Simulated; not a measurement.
Reactions of B$_{2}$H$_{6}$OSi, SMILES `B[SiH2]BO`.

Gas-phase electronic energies from the program, PBE0-D4/def2-TZVP geometries. CBS: MP2 limit from def2 TZ/QZ plus the TZ coupled-cluster correction, frozen cores. This one scheme is used for every species. Functionals use def2-TZVPP. B3LYP here is the variant with VWN-RPA as its local correlation; programs differ in this. For Br outer-core shells are correlated without core-valence functions, which leaves a few kJ/mol of doubt a bond. Scalar relativity is left out up to krypton. One conformer a species, not always the lowest.

```
                                                         reaction  CCSD(T)/CBS(def2) (kcal/mol)
                        `B[SiH2]BO` + `C=N` → `B[SiH2]N=C` + `BO`                             ?
        `B[SiH2]BO` + `C[SiH](O)Br` → `BO[SiH](C)Br` + `OB[SiH3]`                             ?
                    `B[SiH2]BO` + `CBNC` → `BN(C)BC` + `OB[SiH3]`                         -28.5
                            `B[SiH2]BO` + H₂O → `B[SiH2]O` + `BO`                         -22.5
`B[SiH2]BO` + `FC[SiH2][SiH3]` → `BC(F)[SiH2][SiH3]` + `OB[SiH3]`                          -8.0
              `B[SiH2]BO` + `N[SiH2]F` → `B[SiH2]N[SiH2]F` + `BO`                         -14.8
        `B[SiH2]BO` + `C=CN[SiH3]` → `BN([SiH3])C=C` + `OB[SiH3]`                         -36.8
                         `B[SiH2]BO` + CH₃OH → `B[SiH2]OC` + `BO`                             ?
                            `B[SiH2]BO` + H–F → `B[SiH2]F` + `BO`                         -33.5
                    `B[SiH2]BO` + `N=C=N` → `BN=C=N` + `OB[SiH3]`                         -31.3
```

Problem. Fill in the missing values. (Estimate.)

Solution. The program gave: `B[SiH2]BO` + `C=N` → `B[SiH2]N=C` + `BO`: -11.6 kcal/mol; `B[SiH2]BO` + `C[SiH](O)Br` → `BO[SiH](C)Br` + `OB[SiH3]`: -36.5 kcal/mol; `B[SiH2]BO` + CH₃OH → `B[SiH2]OC` + `BO`: -24.4 kcal/mol.

Largest T1 diagnostic: 0.017, for `N=C=N`.

Wall-clock times of runs on species here (2 to 14 atoms): PBE0-D4/def2-TZVPP single point (23 runs), 0.15 to 3.6 s each on 2 to 4 threads, plus one NVIDIA H100 GPU for one of the runs; PBE0-D4/def2-TZVP vibrational analysis (19 runs), 0.8 s to 3.1 min each on 2 to 4 threads, plus one NVIDIA H100 GPU for 2 of the runs. They ran on various AMD EPYC, Arm Neoverse and Intel Xeon processors (where recorded). Some hosts and some GPUs were shared with other jobs. The program was a development build.
